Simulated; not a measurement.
Consider the isomerisation: `C[SiH2]CC=O` → `C[Si]1(C)CO1`.

Program: an electronic-structure code. Geometries: PBE0-D4/def2-TZVP. ΔE: electronic, gas phase. CCSD(T)/CBS is the MP2 limit (def2-TZVPP, def2-QZVPP) plus CCSD(T) − MP2 in def2-TZVPP, frozen cores. DFT in def2-TZVPP. B3LYP here is the variant with VWN-RPA as its local correlation; programs differ in this. HSE06 is defined as in plane-wave codes. Each species was taken in one conformer, which may not be the lowest.

```
             level  ΔE (kcal/mol)  difference from CCSD(T)/CBS
       LDA (SPW92)          -12.9                         -3.5
            PBE-D4           -9.6                         -0.2
         revPBE-D4           -8.1                          1.3
           BLYP-D4           -6.3                          3.1
         r2SCAN-D4          -10.9                         -1.5
            B97M-V          -10.5                         -1.1
           PBE0-D4          -10.0                         -0.6
          B3LYP-D4           -7.2                          2.2
        r2SCANh-D4          -10.9                         -1.5
        r2SCAN0-D4          -11.0                         -1.6
          HSE06-D4          -10.0                         -0.6
          BHLYP-D4           -6.9                          2.5
      CAM-B3LYP-D4           -8.0                          1.4
           ωB97X-V           -8.5                          0.9
           ωB97M-V           -9.4                          0.0
            B2PLYP           -8.1                          1.3
          PBE-QIDH          -10.4                         -1.0
               PBE           -9.7                         -0.3
            revPBE           -8.7                          0.7
              BLYP           -6.7                          2.7
            r2SCAN          -10.9                         -1.5
              PBE0          -10.1                         -0.7
             B3LYP           -7.4                          2.0
           r2SCANh          -11.0                         -1.6
           r2SCAN0          -11.0                         -1.6
         CAM-B3LYP           -8.1                          1.3
           LC-ωPBE          -11.0                         -1.6
RPA@PBE/def2-TZVPP           -6.3                          3.1
     CCSD/def2-SVP            4.4                         13.8
  CCSD(T)/def2-SVP            4.7                         14.1
     HF/def2-TZVPP           -1.1                          8.3
    MP2/def2-TZVPP          -10.3                         -0.9
SCS-MP2/def2-TZVPP           -7.9                          1.5
   CCSD/def2-TZVPP           -7.5                          1.9
CCSD(T)/def2-TZVPP           -7.8                          1.6
     HF/def2-QZVPP           -1.5                          7.9
    MP2/def2-QZVPP          -11.4                         -2.0
      HF/CBS(def2)           -1.6                          7.8
     MP2/CBS(def2)          -11.9                         -2.5
    CCSD/CBS(def2)           -9.1                          0.3
       CCSD(T)/CBS           -9.4                            0
```

(1) What do rigid-rotor, harmonic-oscillator terms from PBE0-D4/def2-TZVP frequencies (298.15 K, 1 bar) make of the CCSD(T)/CBS value? (Estimate.)

Largest T1 diagnostic among the species: 0.013.

Answers

(1) Computed: ΔZPE = +3.0 kcal/mol, ΔH = -6.6 kcal/mol, ΔS = -15 J/(mol·K), ΔG = -5.6 kcal/mol. Modes under 50 cm⁻¹ make the entropy rough.

At CCSD(T), def2-SVP lies +14.2 kcal/mol from the extrapolated value and def2-TZVPP +1.6 kcal/mol. Leaving LDA and LC-ωPBE aside and taking each functional with its dispersion term where it has one, the values spread over 4.6 kcal/mol, from r2SCAN0-D4 to BLYP-D4. LDA lies −3.2 kcal/mol from PBE without D4.

CCSD(T)/CBS has its own doubt, a few kJ/mol and more with outer-core shells, so smaller differences from it don't rank the levels.

Wall-clock times of runs on species here (13 atoms): revPBE-D4/def2-TZVPP single point (2 runs), 2.4 to 3.6 s each; PBE0-D4/def2-TZVPP single point (2 runs), 3.4 to 5.5 s each; B3LYP-D4/def2-TZVPP single point (2 runs), 6 to 8.5 s each; CCSD(T)/def2-SVP single point (2 runs), 7 to 11 s each; wB97M-V/def2-TZVPP single point (2 runs), 14 to 21 s each; CCSD(T)/def2-TZVPP single point (2 runs), 3.9 to 5.8 min each. They ran on 4 threads of Arm Neoverse N1 or Arm Neoverse V1. The hosts were shared, and the program was a development build.
